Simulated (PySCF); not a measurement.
Isomers of C6H10O3S, mass 162.035 u with the commonest isotopes. Computed with PBE0/pcSseg-1 in PySCF (dipole) on a GFN2-xTB geometry, gas phase. One conformer each, none proved a minimum here; rigid rotors.

Question: Order these by radius of gyration √(Σ m r²/M), smallest first.
A. `[O:1]=[S:2](=[O:3])([OH:4])[C@H:5]1[C@@H:6]2[CH2:7][CH2:8][C@H:9]1[CH2:10]2` with O1–S2–O4–H -126°, O1–S2–C5–C6 -93°
B. `[CH2:1]=[CH:2][C@@H:3]1[CH2:4][C@H:5]([O:6][CH3:7])[S:8]1(=[O:9])=[O:10]` with C1–C2–C3–C4 -145°, C4–C5–O6–C7 -171°, C2–C3–C4–C5 -132°, C3–C4–C5–O6 133°, C4–C5–S8–O9 -123°, C2–C3–S8–C5 132°
C. `[CH3:1][C@@H:2]1[C@H:3]2[CH2:4][C@:5]1([S:6](=[O:7])(=[O:8])[OH:9])[CH2:10]2` with C4–C5–S6–O7 -66°, C5–S6–O9–H 113°

Answer: C (2.013 Å), A (2.047 Å), B (2.174 Å).

Question: Order these by rotational constant A, largest first.
A. `[CH2:1]=[CH:2][C@@H:3]1[CH2:4][C@H:5]([O:6][CH3:7])[S:8]1(=[O:9])=[O:10]` with C1–C2–C3–C4 -145°, C4–C5–O6–C7 -171°, C2–C3–C4–C5 -132°, C3–C4–C5–O6 133°, C4–C5–S8–O9 -123°, C2–C3–S8–C5 132°
B. `[CH3:1][C@@H:2]1[C@H:3]2[CH2:4][C@:5]1([S:6](=[O:7])(=[O:8])[OH:9])[CH2:10]2` with C4–C5–S6–O7 -66°, C5–S6–O9–H 113°
C. `[O:1]=[S:2](=[O:3])([OH:4])[C@H:5]1[C@@H:6]2[CH2:7][CH2:8][C@H:9]1[CH2:10]2` with O1–S2–O4–H -126°, O1–S2–C5–C6 -93°

Answer: C (2579 MHz), A (2074 MHz), B (1947 MHz).

Question: Order these by rotational constant C, smallest first.
A. `[CH2:1]=[CH:2][C@@H:3]1[CH2:4][C@H:5]([O:6][CH3:7])[S:8]1(=[O:9])=[O:10]` with C1–C2–C3–C4 -145°, C4–C5–O6–C7 -171°, C2–C3–C4–C5 -132°, C3–C4–C5–O6 133°, C4–C5–S8–O9 -123°, C2–C3–S8–C5 132°
B. `[CH3:1][C@@H:2]1[C@H:3]2[CH2:4][C@:5]1([S:6](=[O:7])(=[O:8])[OH:9])[CH2:10]2` with C4–C5–S6–O7 -66°, C5–S6–O9–H 113°
C. `[O:1]=[S:2](=[O:3])([OH:4])[C@H:5]1[C@@H:6]2[CH2:7][CH2:8][C@H:9]1[CH2:10]2` with O1–S2–O4–H -126°, O1–S2–C5–C6 -93°

Answer: A (731.6 MHz), C (858.7 MHz), B (897.8 MHz).

```tsv
SMILES	point group	Ia (u·Å²)	Ib (u·Å²)	Ic (u·Å²)	κ	μa (D)	μb (D)	μc (D)
O=S(=O)(O)[C@H]1[C@@H]2CC[C@H]1C2	C1	195.98	573.23	588.57	-0.97	3.26	2.34	0.58
C=C[C@@H]1C[C@H](OC)S1(=O)=O	C1	243.64	596.67	690.75	-0.83	0.12	3.33	1.62
C[C@@H]1[C@H]2C[C@]1(S(=O)(=O)O)C2	C1	259.62	491.26	562.88	-0.75	3.75	0.41	2.19
```

Timing: 3 timed runs behind this (PBE0/pcSseg-1 NMR shielding; inputs of 20 atoms) needed 49 to 52 s of wall time each, on one thread of Arm Neoverse V1 (where recorded). Some hosts were shared with other jobs, which can slow a run.
